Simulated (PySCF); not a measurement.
A series of substituents X on one scaffold: formyl-X. All species are isolated molecules in the gas phase. One relaxed conformer stands for each flexible species; it need not be the lowest. Strings in code marks are SMILES.

The four lowest singlet excitations (Tamm–Dancoff). All values below come from B3LYP-D3(BJ)/def2-TZVP (PySCF). B3LYP has the VWN-RPA correlation part, as in Gaussian. Excitations are Tamm–Dancoff values on a coarser integration grid. The basis has no diffuse functions, so Rydberg states are missing or too high.

```tsv
state	energy (eV)	wavelength (nm)	oscillator strength
S1	5.72	217	0.001
S2	6.62	187	0.033
S3	6.95	178	0.106
S4	7.33	169	0.192
```

Q: Identify which member gives these states.
(A) `CN(C)C=O` (C–N–C–O torsion 0°)
(B) `O=CC=S` (O–C–C–S torsion 180°)
(C) `NC(=O)C=O` (O–C–C–O torsion 180°)
(D) `CC#CC=O`

A: A, `CN(C)C=O` (C–N–C–O torsion 0°)
